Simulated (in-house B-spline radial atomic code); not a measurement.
## Solving the quasi-particle equation for 7s of Rf III (Rf2+)

Configuration [Rn] 5f14 7s2, start PBE0; correlation leaves out the 15 deepest shells, empty levels kept to 1800 hartree. Computed with a B-spline radial code for spherical atoms: all electrons, scalar-relativistic (spin-free one-electron X2C), finite nucleus, each spin shell either full or empty, empty states to l = 9 with an (l + 1/2)⁻⁴ tail; G0W0 by contour deformation at full frequency.

At the mean-field level ε = -20.938 eV the matrix elements are Σx = -12.358 eV, v_xc = -11.102 eV and Σc(ε) = -1.77 eV, and the slope of the correlation self-energy is dΣc/dω = -0.0880. The quasi-particle energy solves E = ε + Σx − v_xc + Σc(E).

Problem. What does the linearised equation give?

Solution. Z = 1/(1 − dΣc/dω) = 1/1.0880 = 0.9191. The first-order shift is Σx − v_xc + Σc(ε) = -12.358 − (-11.102) + (-1.77) = -3.026 eV, so E ≈ ε + Z × shift = -20.938 + 0.9191 × (-3.026) = -23.719 eV.

Problem. How does that compare with the full solution and with static screening?

Solution. Solving the equation at full frequency dependence gives E = -23.748 eV, where Σc = -1.554 eV and the weight is 0.935; the linearised value is off by 28 meV. Leaving Z out would give -23.964 eV. Static COHSEX puts -3.466 eV in place of Σc and gives -25.660 eV, 1.91 eV deeper.

Cost: the calculation behind this needed 1.1 s on one thread of Arm Neoverse V2. The host was shared with other jobs, which can slow a run.
